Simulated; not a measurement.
Born–Oppenheimer molecular dynamics of CH$_{3}$AsFNO (8 atoms, charge 0, multiplicity 1). It starts at the highest image of a converged band. Of that band: Neighbouring images differ by up to 1.2 eV, so the band resolves the path poorly. A vibrational analysis at the climbing image gives one clearly imaginary mode, 311i cm⁻¹: a first-order saddle point.

Theory: RKS PBE-D4/def2-SVP.

```
ensemble                      : NVE (velocity Verlet)
time step                     : 0.5 fs
steps asked                   : 200
starting velocities drawn for : 300 K
seed                          : 4004
```

Frames 0.5 fs apart, positions in Å.

Velocities at 25 fs (Å/ps):

```
N 2.21 -0.11 1.06
C -3.36 -0.67 -3.80
F -2.11 0.48 -0.93
O 3.93 8.39 0.06
As 0.94 -1.47 1.74
H -0.90 -15.03 -12.13
H -86.61 -17.24 -61.55
H 4.12 9.03 -8.50
```

```xyz
8
Properties=species:S:1:pos:R:3 time_fs=25 energy_less_start_eV=-0.521 T=973
N -0.242 0.733 1.265
C 0.542 -0.067 0.597
F 1.122 -1.192 1.103
O 0.873 0.030 -0.665
As -0.619 0.524 -2.202
H -0.360 0.383 2.221
H -0.182 -0.805 -1.536
H -1.573 0.992 -1.089
8
Properties=species:S:1:pos:R:3 time_fs=25.5 energy_less_start_eV=-0.621 T=1101
N -0.241 0.733 1.265
C 0.540 -0.068 0.596
F 1.121 -1.192 1.102
O 0.875 0.034 -0.665
As -0.618 0.523 -2.201
H -0.360 0.375 2.215
H -0.227 -0.815 -1.567
H -1.571 0.996 -1.093
8
Properties=species:S:1:pos:R:3 time_fs=26 energy_less_start_eV=-0.726 T=1237
N -0.240 0.733 1.265
C 0.538 -0.068 0.594
F 1.120 -1.191 1.102
O 0.877 0.038 -0.665
As -0.618 0.522 -2.200
H -0.361 0.367 2.210
H -0.275 -0.827 -1.601
H -1.570 1.000 -1.097
8
Properties=species:S:1:pos:R:3 time_fs=26.5 energy_less_start_eV=-0.836 T=1378
N -0.238 0.732 1.265
C 0.535 -0.067 0.592
F 1.119 -1.191 1.101
O 0.879 0.043 -0.665
As -0.617 0.521 -2.199
H -0.361 0.359 2.207
H -0.327 -0.841 -1.636
H -1.569 1.003 -1.101
8
Properties=species:S:1:pos:R:3 time_fs=27 energy_less_start_eV=-0.950 T=1525
N -0.236 0.732 1.265
C 0.533 -0.067 0.591
F 1.117 -1.191 1.101
O 0.881 0.048 -0.666
As -0.617 0.521 -2.198
H -0.362 0.351 2.204
H -0.381 -0.858 -1.672
H -1.569 1.005 -1.104
8
Properties=species:S:1:pos:R:3 time_fs=27.5 energy_less_start_eV=-1.066 T=1674
N -0.235 0.731 1.265
C 0.530 -0.066 0.589
F 1.116 -1.190 1.101
O 0.884 0.052 -0.666
As -0.616 0.520 -2.197
H -0.362 0.343 2.202
H -0.438 -0.878 -1.710
H -1.569 1.007 -1.107
8
Properties=species:S:1:pos:R:3 time_fs=28 energy_less_start_eV=-1.182 T=1823
N -0.233 0.730 1.264
C 0.528 -0.065 0.587
F 1.115 -1.190 1.100
O 0.886 0.057 -0.666
As -0.615 0.519 -2.196
H -0.363 0.334 2.202
H -0.498 -0.901 -1.748
H -1.570 1.008 -1.109
8
Properties=species:S:1:pos:R:3 time_fs=28.5 energy_less_start_eV=-1.293 T=1967
N -0.231 0.729 1.264
C 0.525 -0.064 0.586
F 1.114 -1.190 1.100
O 0.888 0.062 -0.667
As -0.614 0.519 -2.195
H -0.364 0.326 2.202
H -0.560 -0.925 -1.787
H -1.572 1.009 -1.111
8
Properties=species:S:1:pos:R:3 time_fs=29 energy_less_start_eV=-1.395 T=2098
N -0.229 0.727 1.263
C 0.522 -0.063 0.584
F 1.113 -1.189 1.100
O 0.890 0.068 -0.668
As -0.614 0.518 -2.194
H -0.365 0.318 2.202
H -0.625 -0.952 -1.827
H -1.574 1.010 -1.113
8
Properties=species:S:1:pos:R:3 time_fs=29.5 energy_less_start_eV=-1.482 T=2209
N -0.227 0.726 1.262
C 0.519 -0.061 0.583
F 1.112 -1.189 1.100
O 0.892 0.073 -0.669
As -0.613 0.517 -2.193
H -0.366 0.310 2.203
H -0.693 -0.980 -1.868
H -1.577 1.009 -1.114
8
Properties=species:S:1:pos:R:3 time_fs=30 energy_less_start_eV=-1.549 T=2296
N -0.224 0.724 1.262
C 0.515 -0.060 0.581
F 1.111 -1.188 1.099
O 0.894 0.078 -0.670
As -0.612 0.517 -2.192
H -0.367 0.303 2.203
H -0.762 -1.008 -1.909
H -1.581 1.009 -1.114
8
Properties=species:S:1:pos:R:3 time_fs=30.5 energy_less_start_eV=-1.594 T=2353
N -0.222 0.723 1.261
C 0.512 -0.059 0.579
F 1.110 -1.188 1.099
O 0.896 0.083 -0.671
As -0.611 0.516 -2.190
H -0.368 0.297 2.202
H -0.832 -1.034 -1.952
H -1.585 1.008 -1.114
```

Of the whole run (100 fs, mean temperature of the second half 1570 K): The conserved energy stayed within 0.35 meV per atom of its start (net change 0.1 meV per atom), so the integration is sound. The kinetic energy rose, since the run started high on the potential surface and went downhill. A run of 0.1 ps of so small a system gives no equilibrium averages. The orbitals stay closed-shell, which can raise the energy where a bond breaks towards radicals; this wasn't checked here.

Time of the run: 9.6 min on 2 threads of Arm Neoverse N1, with other jobs on the host.
